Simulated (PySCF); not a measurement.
Species: trans-[Co(en)2Cl2]+, C4H16Cl2CoN4 (charge +1 and singlet state).
SMILES with atom numbers: `[Cl:1][Co+:2]12([Cl:3])(<-[NH2:4][CH2:5][CH2:6][NH2:7]->1)<-[NH2:8][CH2:9][CH2:10][NH2:11]->2` (hydrogens: H12, H13 on N4; H14, H15 on C5; H16, H17 on C6; H18, H19 on N7; H20, H21 on N8; H22, H23 on C9; H24, H25 on C10; H26, H27 on N11)

Method: PySCF 2.14.0, PBE0-D3(BJ)/def2-SVP geometry optimisation, gas phase.

Task: List the bond lengths, angles and torsions at this level.

Result: 
```tsv
bond	length (bohr)	order
Cl1–Co2, Co2–Cl3	4.203	single
Co2–N4 and 3 like bonds	3.705	single
N4–C5 and 3 like bonds	2.785	single
C5–C6, C9–C10	2.855	single
N4–H12 and 7 like bonds	1.933	single
C5–H14 and 3 like bonds	2.080	single
C5–H15 and 3 like bonds	2.079	single
```

Bonds in one row agree within 0.02 bohr and their mean is given. Orders are formal, as drawn. A selection of angles:
```tsv
angle	degrees
Cl1–Co2–Cl3	180.0
Cl1–Co2–N4	90.1
N4–Co2–N8	179.5
N4–Co2–N7	86.0
N4–Co2–N11	94.0
Co2–N4–C5	108.7
N4–C5–C6	107.1
H12–N4–Co2	106.4
H12–N4–C5	110.7
H13–N4–Co2	112.3
H13–N4–C5	110.0
```

Dihedral angles: Cl1–Co2–N4–C5 -75° (synclinal); Co2–N4–C5–C6 -39° (synclinal); N4–C5–C6–N7 52° (synclinal); C5–C6–N7–Co2 -39° (synclinal); Cl1–Co2–N8–C9 -75° (synclinal); Co2–N8–C9–C10 -40° (synclinal); N8–C9–C10–N11 52° (synclinal); C9–C10–N11–Co2 -39° (synclinal); Cl1–Co2–N7–C6 105° (anticlinal); Cl1–Co2–N11–C10 105° (anticlinal). The mirror-image conformer, all signs reversed, is as good.

N4 (nitrogen bonded to C, Co and 2 H) is tetrahedral (angles from 106.4° to 112.3°). Of the pairs four or more bonds apart, Cl1···H15 is among the closest relative to their van der Waals radii: 2.87 Å, 97 % of the sum of Bondi's values. All 4 Co–N bonds measure 1.960 to 1.961 Å. All 4 C–N bonds measure 1.474 Å. Co2 (cobalt bonded to 2 Cl and 4 N) is octahedral (the three widest angles are 180.0°, 179.5° and 179.4°, the others run from 86.0° to 94.0°).

Point group: D2 (tolerance 0.08 Å). Whether it is a minimum is left open (no frequencies).

The run took 10 min wall, 23 min CPU on 2 threads, Intel Xeon Platinum 8259CL at 2.50 GHz (x86_64) (shared host), and the process peaked at 2.1 GiB of memory. That covers the optimisation of the geometry.
